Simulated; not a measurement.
Mulliken charges of `[F][GeH2][C](F)(F)F` from ωB97M-V/def2-TZVPP (PBE0-D4/def2-TZVP geometry).

```tsv
atom	x (Å)	y (Å)	z (Å)	charge (e)
F1	-1.251	-1.752	0.323	-0.368
Ge2	0.279	-0.962	0.134	0.411
C3	-0.166	0.973	-0.156	0.365
F4	-0.912	1.164	-1.250	-0.156
F5	0.966	1.685	-0.314	-0.166
F6	-0.828	1.503	0.880	-0.156
H7	0.949	-1.538	-1.115	0.035
H8	1.055	-1.131	1.441	0.035
```

Question: By hand: the dipole of these point charges (1 e Å = 4.8032 D).

Answer: Σ q r = (0.696, -0.185, 0.001) e Å, of length 0.720 e Å = 3.46 D.

Question: How does the dipole of the full density compare? (Estimate.)

Answer: Computed: (0.455, -0.213, 0.015) e Å, 2.41 D; the point charges give 1.44 times that, at 10° from its direction.

Point charges leave out the atoms' own dipoles, such as those of lone pairs, and Mulliken's split depends on the basis, so the two needn't agree.

Wall times of runs on this molecule (8 atoms): PBE0-D4/def2-TZVPP single point, 2.8 s; PBE0-D4/def2-TZVP vibrational analysis, 2.3 min. They ran on 4 threads of Arm Neoverse V1. The hosts were shared, and the program was a development build.
